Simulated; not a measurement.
Consider the redistribution: `C#[C][Zr]([OH])([OH])[F]` + `Cl[SiH2][S][GeH3]` → `C#[C][Zr]([OH])([F])[Cl]` + `O[SiH2][S][GeH3]`.

Calculated with an electronic-structure code (gas phase, PBE0-D4/def2-TZVP geometries, no zero-point term in ΔE). CCSD(T)/CBS is the MP2 limit (def2-TZVPP, def2-QZVPP) plus CCSD(T) − MP2 in def2-TZVPP, frozen cores. DFT in def2-TZVPP. def2 core potentials past Kr. For Ge, Zr outer-core shells are correlated without core-valence functions, which leaves a few kJ/mol of doubt a bond. Scalar relativity is left out up to krypton. Each species was taken in one conformer, which may not be the lowest.

(1) Is it downhill or uphill in electronic energy at CCSD(T)/CBS, and by how much? (Estimate.)

(2) What do these levels give: PBE-D4, ωB97M-V, B2PLYP, PBE, PBE0, HF/def2-TZVPP, SCS-MP2/def2-TZVPP, CCSD/def2-TZVPP, CCSD(T)/def2-TZVPP, MP2/def2-QZVPP, SCS-MP2/def2-QZVPP, CCSD/CBS(def2)? (Estimate.)

Largest T1 diagnostic among the species: 0.017.

## Answers

(1) The calculation gave: Downhill: ΔE = -30.2 kJ/mol.

(2) The program gave: PBE-D4 -28.2, ωB97M-V -29.3, B2PLYP -33.5, PBE -28.7, PBE0 -30.9, HF/def2-TZVPP -41.5, SCS-MP2/def2-TZVPP -32.4, CCSD/def2-TZVPP -32.9, CCSD(T)/def2-TZVPP -33.3, MP2/def2-QZVPP -30.4, SCS-MP2/def2-QZVPP -31.1, CCSD/CBS(def2) -29.8 kJ/mol.

In def2-TZVPP, CCSD(T) changes the Hartree–Fock value by +8.2 kJ/mol (the triples alone add −0.4 kJ/mol) and MP2 changes it by +9.6 kJ/mol.

Wall-clock times of runs on species here (8 to 10 atoms): PBE-D4/def2-TZVPP single point (4 runs), 1 to 3.2 s each; B97M-V/def2-TZVPP single point (3 runs), 6 to 13 s each; PBE0-D4/def2-TZVP relaxation (4 runs), 22 to 69 s each; CCSD(T)/def2-TZVPP single point (4 runs), 47 s to 6.7 min each. They ran on 4 threads of AMD EPYC 9R45 or Arm Neoverse V1 (where recorded). Some hosts were shared, and the program was a development build.
